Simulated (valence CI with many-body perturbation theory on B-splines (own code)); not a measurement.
**Fm35+: calculated level list**

Calculated by relativistic CI+MBPT: five valence electrons over a frozen Dirac-Fock core [Kr] 4d10 4f14, a basis of 9 s, 9 p, 8 d, 6 f, 3 g, 1 h functions for each j, with the one-electron correlation potential Σ1, the two-electron term Σ2, the three-electron term Σ3, Breit, model QED; selected CI, second order for the rest, scaled by the run's own slope (own B-spline code, finite nucleus).

No measured spectrum was set against this ion. As an estimate, large intervals hold to a few tenths of a per cent, small ones and those within an open d or f shell to about a per cent. The list stops below the first excitations out of the core.

Levels 1 to 9 of 9, with energies above the lowest level, (5s^2 5p1/2^2 5p3/2) J=3/2. "Leading %" is the weight of the configuration and term that name the level; weights of strongly mixed levels are sums over their largest components and can fall short, so below about 35 % the name and the second component can differ from the true leading terms, or belong to a minority configuration. In the jj column 3d3/2^4 stands for four electrons in 3d with j = 3/2. Lifetimes count E1, E2, E3, M1 and M2 decay at the calculated energies, and are blank where another channel may lead or the interval is too uncertain; long ones can be off by a factor of two.

```csv
No.,Configuration,Term,J,E (eV),Leading %,g,Second component,Lifetime,Leading jj
1,5s²5p³,²P°,3/2,0.00,48,1.348,27 % 5s²5p³ ²D°,,5s^2 5p1/2^2 5p3/2 (100 %)
2,5s²5p³,⁴S°,3/2,118.00,55,1.462,44 % 5s²5p³ ²D°,63.8 ns,5s^2 5p1/2 5p3/2^2 (99 %)
3,5s²5p³,²D°,5/2,121.78,99,1.197,,178 ns,5s^2 5p1/2 5p3/2^2 (99 %)
4,5s²5p³,²P°,1/2,126.74,99,0.661,,89.7 ns,5s^2 5p1/2 5p3/2^2 (99 %)
5,5s²5p²5d,²D,3/2,129.82,41,0.788,34 % 5s²5p²5d ⁴F,31.9 ps,5s^2 5p1/2^2 5d3/2 (99 %)
6,5s²5p²5d,²D,5/2,156.28,33,1.206,20 % 5s²5p²5d ⁴D,2.71 ps,5s^2 5p1/2^2 5d5/2 (98 %)
7,5s5p⁴,⁴P,5/2,202.64,68,1.471,28 % 5s5p⁴ ²D,3.66 ps,5s 5p1/2^2 5p3/2^2 (96 %)
8,5s5p⁴,²S,1/2,213.22,61,2.059,26 % 5s5p⁴ ⁴P,1.84 ps,5s 5p1/2^2 5p3/2^2 (95 %)
9,5s5p⁴,²P,3/2,214.18,46,1.184,34 % 5s5p⁴ ²D,909 fs,5s 5p1/2^2 5p3/2^2 (93 %)
```

The ionisation energy to 5s²5p² ³P0 of the next ion comes out as 1225 eV (NIST: 1230 ± 60 eV (theoretical)). All 9 levels together are meant to be complete up to 244.24 eV.

Cost: the run behind this took 2 min of wall time on one thread of Arm Neoverse V1. The host was shared with other jobs, which can slow a run.
